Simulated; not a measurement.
Basis-set series for `OC1(O)CB1F`. The species carries charge 0 and has multiplicity 1. The geometry is a stationary point of PBE0-D4/def2-TZVP. It is one conformer, not always the lowest.

```csv
functional,basis,functions,energy (Eh),HOMO (eV),LUMO (eV)
PBE0-D4,def2-SVP,104,-353.10630,-7.27,-0.73
PBE0-D4,def2-TZVPP,242,-353.52241,-7.44,-0.90
ωB97M-V,def2-SVP,104,-353.36367,-9.54,1.46
ωB97M-V,def2-TZVPP,242,-353.79010,-9.73,1.24
```

Problem. Give the rows for def2-QZVPP. (Estimate.)

Solution. The program gave:
```
functional       basis  functions  energy (Eh)  HOMO (eV)  LUMO (eV)
   PBE0-D4  def2-QZVPP        462   -353.54172      -7.49      -0.95
   ωB97M-V  def2-QZVPP        462   -353.80824      -9.77       1.15
```

Positive LUMOs are unbound and depend on the basis.

Wall-clock times of runs on this molecule (10 atoms): PBE0-D4/def2-SVP single point, 0.75 s; PBE0-D4/def2-TZVP vibrational analysis, 1.8 min. They ran on 4 threads (processor not recorded). The program was a development build.
